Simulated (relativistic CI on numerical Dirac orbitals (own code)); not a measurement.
## Calculated levels, Rn49+

Calculated at this level of theory: Dirac-Coulomb-Breit CI, orbitals from a KLI potential per configuration, model QED (radiative potential, 1s self-energy scaled to tabulated hydrogen-like ionisation energies), unscaled Slater integrals (own radial code, finite nucleus).

Configuration list (outside the closed core [Ar] 3d10): 4s²4p⁶4d, 4s²4p⁶4f, 4s²4p⁵4d², 4s²4p⁵4d4f, 4s4p⁶4d², 4s4p⁶4d4f, 4s²4p⁶5s, 4s²4p⁶5p, 4p⁶4d³, 4p⁵4d⁴, 4p⁵4d³4f, 4s4p⁶4f², 4s4p⁵4f³, 4p⁶4f³. Double excitations out of closed p, d and f shells are left out; levels of such configurations are missing from the list, as are those of other unlisted configurations, and high levels can miss mixing partners.

The lowest level is 4s²4p⁶4d ²D3/2, with 100 % of that term; Hund's rules for 4s²4p⁶4d give ²D with J = 3/2, in agreement.

| No. | Configuration | Term | J | E (eV) | % | Landé g | Lifetime (s) |
| --- | --- | --- | --- | --- | --- | --- | --- |
| 1 | 4s²4p⁶4d | ²D | 3/2 | 0.000 | 100 | 0.792 |  |
| 2 | 4s²4p⁶4d | ²D | 5/2 | 42.792 | 100 | 1.194 | 2.27e-06 |
| 3 | 4p⁵4d²(3F) | ⁴D° | 3/2 | 196.988 | 39 | 0.967 | 2.62e-10 |
| 4 | 4p⁵4d²(3F) | ⁴D° | 1/2 | 198.356 | 83 | 0.140 | 6.46e-11 |
| 5 | 4p⁵4d²(3F) | ⁴F° | 5/2 | 201.522 | 34 | 1.011 | 1.01e-10 |
| 6 | 4p⁵4d²(3F) | ²G° | 7/2 | 203.258 | 34 | 1.020 | 3.95e-08 |
| 7 | 4p⁵4d²(1S) | ²P° | 3/2 | 213.682 | 31 | 1.331 | 6.25e-10 |
| 8 | 4p⁵4d²(3F) | ⁴D° | 5/2 | 236.064 | 48 | 1.287 | 2.79e-09 |
| 9 | 4p⁵4d²(3F) | ⁴G° | 9/2 | 239.830 | 70 | 1.171 | 2.07e-06 |
| 10 | 4p⁵4d²(3F) | ⁴F° | 7/2 | 240.747 | 40 | 1.258 | 8.54e-11 |
| 11 | 4p⁵4d²(3F) | ⁴D° | 3/2 | 243.436 | 45 | 1.091 | 4.58e-11 |
| 12 | 4p⁵4d²(3P) | ⁴P° | 5/2 | 244.014 | 38 | 1.206 | 1.09e-10 |
| 13 | 4p⁵4d²(1G) | ²H° | 11/2 | 245.463 | 69 | 1.141 | 1.07e-03 |
| 14 | 4p⁵4d²(3F) | ²G° | 7/2 | 246.414 | 45 | 1.067 | 5.99e-09 |
| 15 | 4p⁵4d²(3P) | ²S° | 1/2 | 249.179 | 33 | 1.639 | 7.60e-07 |
| 16 | 4p⁵4d²(1G) | ²F° | 7/2 | 252.327 | 34 | 1.145 | 5.51e-10 |
| 17 | 4p⁵4d²(3P) | ⁴D° | 5/2 | 252.909 | 44 | 1.228 | 8.05e-11 |
| 18 | 4p⁵4d²(3P) | ⁴S° | 3/2 | 254.596 | 34 | 1.435 | 3.44e-10 |
| 19 | 4p⁵4d²(1G) | ²G° | 9/2 | 255.676 | 62 | 1.104 | 2.75e-05 |
| 20 | 4p⁵4d²(1G) | ²F° | 5/2 | 261.231 | 54 | 0.875 | 2.72e-12 |
| 21 | 4p⁵4d²(3F) | ²D° | 3/2 | 270.391 | 41 | 0.861 | 7.58e-13 |
| 22 | 4p⁵4d²(3P) | ²P° | 1/2 | 279.023 | 73 | 0.657 | 5.59e-13 |
| 23 | 4p⁵4d²(3F) | ⁴G° | 11/2 | 282.526 | 69 | 1.210 | 1.36e-06 |
| 24 | 4p⁵4d²(1D) | ²F° | 7/2 | 283.629 | 34 | 1.202 | 7.76e-11 |
| 25 | 4p⁵4d²(1D) | ²D° | 5/2 | 286.094 | 53 | 1.209 | 5.07e-10 |
| 26 | 4p⁵4d²(3F) | ⁴F° | 9/2 | 288.778 | 47 | 1.192 | 1.08e-06 |
| 27 | 4p⁵4d²(1D) | ²P° | 1/2 | 293.942 | 57 | 1.124 | 1.67e-11 |
| 28 | 4p⁵4d²(1D) | ²F° | 7/2 | 297.361 | 39 | 1.201 | 4.50e-10 |
| 29 | 4s²4p⁶4f | ²F° | 5/2 | 302.912 | 62 | 0.871 | 3.78e-13 |
| 30 | 4p⁵4d²(1S) | ²P° | 3/2 | 306.254 | 58 | 1.275 | 1.94e-09 |

Energies count from the lowest computed level; ° marks odd parity; lifetimes are radiative, by E1, M1, E2, M2, E3 decay to levels of this space only. Percentages are summed over parent terms; the parents shown are those of the largest component, closed shells are left out there.

The mean weight of the leading LS term, summed over parents, in these 30 levels is 52 %, and that of the leading jj configuration (from the same eigenvectors) 93 %, so jj coupling describes them better and the LS labels are nominal.

At this charge energies of transitions that change n are usually good to better than 1 %, and those within a shell (Δn = 0) to a few per cent.

LS names give the leading component of a level, which can be under half, so a name can repeat, a term be missing and a line seem to break the LS rules.

The calculation behind this took 2.6 s of wall time on one thread of Arm Neoverse N1. The host was shared with other jobs.
